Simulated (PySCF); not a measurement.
# Spin states of AtCl⁺

Unrestricted PBE0; At def2-SVP with ECP60, Cl def2-SVP; scalar-relativistic core potentials (PySCF 2.14). Outer shells of the fragments: At+ 5d10 6s2 6p4; Cl 3s2 3p5.

Followed along the bond (rough minima from three points):

| 2Ms+1 | unpaired | ⟨S²⟩ at the start | R at minimum (Å) | Te (eV) |
| --- | --- | --- | --- | --- |
| 2 | π ↑ | 0.75 | 2.38 | 0.00 |
| 4 | σ ↑, π ↑↑ | 3.75 | none in the scan | ≤ 1.20 |

Solutions found at the starting distance of 2.495 Å, counted from the lowest of them; the search is not exhaustive and high or unbound solutions are not listed, so other states can lie among these:

| 2Ms+1 | unpaired | term | E (eV) | ⟨S²⟩ | ⟨Lz²⟩ | μ (D) |
| --- | --- | --- | --- | --- | --- | --- |
| 2 | π ↑ | ²Π | 0.00 | 0.75 | 1.00 | -0.60 |
| 4 | σ ↑, π ↑↑ | ⁴Σ⁻ | 1.22 | 3.75 | 0.00 | -0.28 |
| 2 | σ ↓, π ↑↑ | mixed | 1.73 | 1.76 | 0.00 | -0.17 |
| 2 | σ ↑, π ↑↓ | mixed | 1.73 | 1.76 | 2.01 | -0.08 |
| 2 | σ ↑ | mixed | 2.52 | 0.75 | 2.00 | 0.15 |
| 4 | σ ↑, π ↑↑ | mixed | 2.75 | 3.75 | 2.01 | 2.29 |
| 4 | σ ↑↑, π ↑ | ⁴Π | 4.14 | 3.75 | 1.00 | 0.97 |
| 2 | π ↑ | ²Π | 4.96 | 0.75 | 1.04 | 0.57 |

A term symbol is given only where ⟨S²⟩ and ⟨Lz²⟩ are close to those of a pure state; real π, δ and φ orbitals otherwise mix terms. A positive dipole points towards Cl; it is taken about the centre of mass and depends on that origin.

Spin–orbit coupling is left out, which matters for elements this heavy, above all for dissociation energies. Counting both spins, an empty level lies below a filled one in some of these solutions, because spin and occupation are held.

Run time: the PySCF run behind this (2 atoms in its input) needed 6.1 s of wall time on one thread of Arm Neoverse V2. The host was shared with other jobs.
